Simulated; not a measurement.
All-electron atom: Db I in [Rn] 5f14 6d2 7s2 7p1 (not the ground configuration).

All-electron calculation, scalar-relativistic Kohn-Sham, LDA (Slater exchange, Perdew-Wang correlation), spin-unpolarised, spherical densities, finite nucleus; Fermi nuclear charge, rms radius 5.96 fm (estimated from 0.836 A^(1/3) + 0.57 fm). Program: a radial shooting solver on a logarithmic mesh with Libxc functionals.

Energy parts (eV):
total: -1072930.84
kinetic: 1349848.83
electron-nucleus: -2797031.75
Hartree: 390163.90
exchange-correlation: -15911.83

Orbitals (lengths in bohr, moments of r in powers of bohr; r(max) is where P^2 peaks; r(90%) holds 90 % of the orbital's charge):
orbital  occ.  eigenvalue (eV)      <r>    r(max)  r(90%)
1s          2        -161516.2  0.01106  0.006220  0.0208
2s          2        -31880.28  0.04638   0.03883  0.0730
2p          6        -25001.01  0.04521   0.03477  0.0743
3s          2        -8381.424   0.1203    0.1112   0.177
3p          6        -6525.858   0.1279    0.1176   0.192
3d         10        -5236.755   0.1173   0.09688   0.181
4s          2        -2299.472   0.2574    0.2464   0.368
4p          6        -1696.976   0.2837    0.2704   0.409
4d         10        -1206.026   0.2929    0.2729   0.431
4f         14        -725.5419   0.2806    0.2314   0.429
5s          2        -554.0213   0.5151    0.4959   0.725
5p          6        -356.9606   0.5892    0.5603   0.836
5d         10        -184.2374   0.6746    0.6209   0.977
5f         14         -26.6851   0.8984    0.7223    1.40
6s          2         -87.2003    1.109     1.021    1.57
6p          6         -40.1365    1.408     1.247    2.03
6d          2          -5.3174    2.357     1.790    3.70
7s          2          -8.2184    2.988     2.559    4.37
7p          1          -2.2294    4.707     3.826    7.11

The highest occupied level is 7p at -2.229 eV. The electron density at the nucleus is 2.126e+07 e/bohr^3 (large components only).

Run on one thread of a shared host, so times are rough (Arm Neoverse V2): 0.2 s of CPU time, 0.2 s wall, 15 iterations on 2440 mesh points.
